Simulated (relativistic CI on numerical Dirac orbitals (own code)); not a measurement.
**Magnetism of Th3+, 5f, in a crystal field**

Calculated by Dirac-Coulomb-Breit CI, orbitals from a KLI potential per configuration, model QED (radiative potential, 1s self-energy scaled to tabulated hydrogen-like ionisation energies), valence Slater integrals scaled by 0.75, one configuration in a parametric crystal field (own radial code).

Field parameters in Wybourne normalisation; cubic f-shell fields have B⁴₄ = √(5/14) B⁴₀ and B⁶₄ = −√(7/2) B⁶₀. The field is a parameter set, without covalency.

S is read from ⟨S²⟩ = S(S + 1).

Powder χT (cm³ K mol⁻¹) by Van Vleck's formula, with temperature-independent terms:

```tsv
Field	2 K	5 K	10 K	20 K	50 K	100 K	200 K	300 K
C2v, B20 = -1040, B22 = -560, B40 = -400, B42 = -700, B44 = -1740, B60 = 710, B62 = 970, B64 = 1450, B66 = -160 cm⁻¹	0.544	0.545	0.547	0.551	0.564	0.585	0.623	0.658
C2v, B20 = -90, B22 = 190, B40 = 1250, B42 = 350, B44 = 1800, B60 = 160, B62 = 790, B64 = -1050, B66 = -460 cm⁻¹	0.2	0.204	0.211	0.225	0.268	0.339	0.477	0.584
D3d, B20 = -1720, B40 = 2620, B43 = 1620, B60 = -880, B63 = -1080, B66 = 10 cm⁻¹	0.196	0.204	0.217	0.243	0.32	0.436	0.569	0.634
D3h, B20 = -320, B40 = -1220, B60 = -2250, B66 = 1000 cm⁻¹	0.367	0.371	0.377	0.39	0.429	0.497	0.62	0.692
D4h, B20 = -3730, B40 = 2930, B44 = -3350, B60 = -40, B64 = -1030 cm⁻¹	0.0984	0.102	0.109	0.122	0.162	0.229	0.355	0.452
Oh, B40 = -5310, B60 = 1830 cm⁻¹	0.495	0.496	0.498	0.502	0.514	0.535	0.576	0.614
```

(1) For Oh, B40 = -5310, B60 = 1830 cm⁻¹: what effective moment follows at 300 K?

Answers

(1) μ_eff = √(8χT) = 2.22 μB. The LS value g√(J(J + 1)) of the free ion's ²F°5/2 level is 2.54 μB.
